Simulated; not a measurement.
Reaction (hydrogenolysis of a C–C bond): `C[C](=O)[GaH2]` + H₂ → `O=[CH][GaH2]` + CH₄

Computed with an electronic-structure code on PBE0-D4/def2-TZVP structures; ΔE is electronic, products minus reactants. CBS: MP2 limit from def2 TZ/QZ plus the TZ coupled-cluster correction, frozen cores. This one scheme is used for every species. Functionals use def2-TZVPP. For Ga outer-core shells are correlated without core-valence functions, which leaves a few kJ/mol of doubt a bond. Scalar relativity is left out up to krypton.

| level | ΔE (kJ/mol) |
| --- | --- |
| B97M-V | -28.5 |
| r2SCANh | -24.5 |
| BHLYP | -39.5 |
| CCSD(T)/def2-SVP | -31.5 |

Question: What does CCSD(T)/CBS give? (Best estimate.)

Answer: The calculation gave: -25.8 kJ/mol. The listed levels differ from it by -2.7, 1.3, -13.7, -5.7 kJ/mol.

Question: What do rigid-rotor, harmonic-oscillator terms from PBE0-D4/def2-TZVP frequencies (298.15 K, 1 bar) make of the CCSD(T)/CBS value? (Best estimate.)

Answer: the program gave: ΔZPE = +16.4 kJ/mol, ΔH = -11.9 kJ/mol, ΔS = 21 J/(mol·K), ΔG = -18.2 kJ/mol.

Largest T1 diagnostic among the species: 0.017.

The D4 term adds +7.8 kJ/mol with B3LYP and +4.2 kJ/mol with PBE0; it sums over pairs of atoms, weighted by their polarisabilities, and B3LYP, whose exchange is more repulsive, gets the larger term. At CCSD(T), def2-SVP lies −5.7 kJ/mol from the extrapolated value and def2-TZVPP −3.0 kJ/mol. In def2-TZVPP, CCSD(T) changes the Hartree–Fock value by +21.6 kJ/mol (the triples alone add +5.4 kJ/mol) and MP2 changes it by +26.2 kJ/mol.

B3LYP here is the variant with VWN-RPA as its local correlation; programs differ in this.

CCSD(T)/CBS has its own doubt, a few kJ/mol and more with outer-core shells, so smaller differences from it don't rank the levels.

Wall times of runs on species here (2 to 9 atoms): PBE0-D4/def2-TZVPP single point (4 runs), 0.05 to 3.8 s each; B97M-V/def2-TZVPP single point (4 runs), 0.15 to 13 s each; CCSD(T)/def2-TZVPP single point (4 runs), 0.1 s to 2.5 min each; PBE0-D4/def2-TZVP vibrational analysis (4 runs), 0.15 s to 2.6 min each. They ran on 2 threads of Arm Neoverse V1 or Arm Neoverse V2 (where recorded). Some hosts were shared, so the times are rough. The program was a development build.
